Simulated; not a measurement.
One change: `CC([SiH3])Cl` becomes `CC([SiH3])I`.

PBE0-D4/def2-TZVP geometries, multiplicity 1.

Elements past krypton have def2 core potentials.  Spin–orbit coupling is left out; it splits and shifts lone-pair levels of the heavy atoms by tenths of an eV.

| property | `CC([SiH3])Cl` |
| --- | --- |
| HOMO energy (PBE0/def2-TZVPP) / eV | -7.98 |
| HOMO–LUMO gap (ωB97M-V/def2-TZVPP) / eV | 12.11 |
| HOMO energy (B3LYP/def2-TZVPP) / eV | -7.76 |
| HOMO–LUMO gap (B3LYP/def2-TZVPP) / eV | 7.70 |
| HOMO energy (PBE/def2-TZVPP) / eV | -6.67 |
| size of the dipole moment (ωB97M-V/def2-TZVPP) / D | 1.78 |

Problem. Give the same properties after the change, and the shifts. (Estimate.)

Solution. The calculation gave: 
```json
{"property": "HOMO energy (PBE0/def2-TZVPP) / eV", "`CC([SiH3])I`": "-7.23", "shift": "0.75"}
{"property": "HOMO–LUMO gap (ωB97M-V/def2-TZVPP) / eV", "`CC([SiH3])I`": "10.23", "shift": "-1.88"}
{"property": "HOMO energy (B3LYP/def2-TZVPP) / eV", "`CC([SiH3])I`": "-6.99", "shift": "0.77"}
{"property": "HOMO–LUMO gap (B3LYP/def2-TZVPP) / eV", "`CC([SiH3])I`": "5.72", "shift": "-1.98"}
{"property": "HOMO energy (PBE/def2-TZVPP) / eV", "`CC([SiH3])I`": "-6.11", "shift": "0.56"}
{"property": "size of the dipole moment (ωB97M-V/def2-TZVPP) / D", "`CC([SiH3])I`": "1.64", "shift": "-0.14"}
```

With PBE0 the HOMO rises by 0.75 eV and the LUMO falls by 1.24 eV, so the gap narrows by about 1.99 eV. PBE moves the HOMO by 0.56 eV and ωB97M-V by 0.85 eV. Dipoles are sizes alone; their direction can turn.

Positive LUMOs are unbound, so they and the gaps depend on the basis.

B3LYP here is the variant with VWN-RPA as its local correlation; programs differ in this.

Wall-clock times of runs on species here (11 atoms): PBE0-D4/def2-TZVPP single point (2 runs), 2.9 to 4.8 s each; B97M-V/def2-TZVPP single point, 9 s; wB97M-V/def2-TZVPP single point (2 runs), 11 to 16 s each; PBE0-D4/def2-TZVP relaxation (2 runs), 20 to 27 s each; PBE0-D4/def2-TZVP vibrational analysis, 2.2 min. They ran on 4 threads of Arm Neoverse V1. The hosts were shared with other jobs. The program was a development build.
